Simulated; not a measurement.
Program: an electronic-structure code. Geometries: PBE0-D4/def2-TZVP. ΔE: electronic, gas phase. CCSD(T)/CBS is the MP2 limit (def2-TZVPP, def2-QZVPP) plus CCSD(T) − MP2 in def2-TZVPP, frozen cores. Functionals use def2-TZVPP. For Ge outer-core shells are correlated without core-valence functions, which leaves a few kJ/mol of doubt a bond. Scalar relativity is left out up to krypton. Each species was taken in one conformer, which may not be the lowest.

Reaction (redistribution): `O[SiH2][GeH2][OH]` + `C[SiH](F)CS` → `[OH][GeH2][SiH2]S` + `C[SiH](F)CO`

CCSD(T)/CBS gives +19.0 kcal/mol.

Problem. Another level gave +19.9 kcal/mol. Which?
A. PBE-D4/def2-TZVPP
B. MP2/def2-TZVPP
C. B2PLYP/def2-TZVPP
D. ωB97X-V/def2-TZVPP

Solution. B. MP2/def2-TZVPP 19.9, PBE-D4 15.2, ωB97X-V 17.6, B2PLYP 18.8 kcal/mol.

Largest T1 diagnostic among the species: 0.012.

From PBE to PBE0 (25 % exact exchange), in def2-TZVPP and without D4, ΔE moves by +1.0 kcal/mol.

CCSD(T)/CBS has its own doubt, a few kJ/mol and more with outer-core shells, so smaller differences from it don't rank the levels.

Wall-clock times of runs on species here (10 to 12 atoms): PBE-D4/def2-TZVPP single point (4 runs), 2 to 3.2 s each; CCSD(T)/def2-TZVPP single point (4 runs), 1.9 to 4.2 min each. They ran on 4 threads of various AMD EPYC and Arm Neoverse processors. The hosts were shared, so the times are rough. The program was a development build.
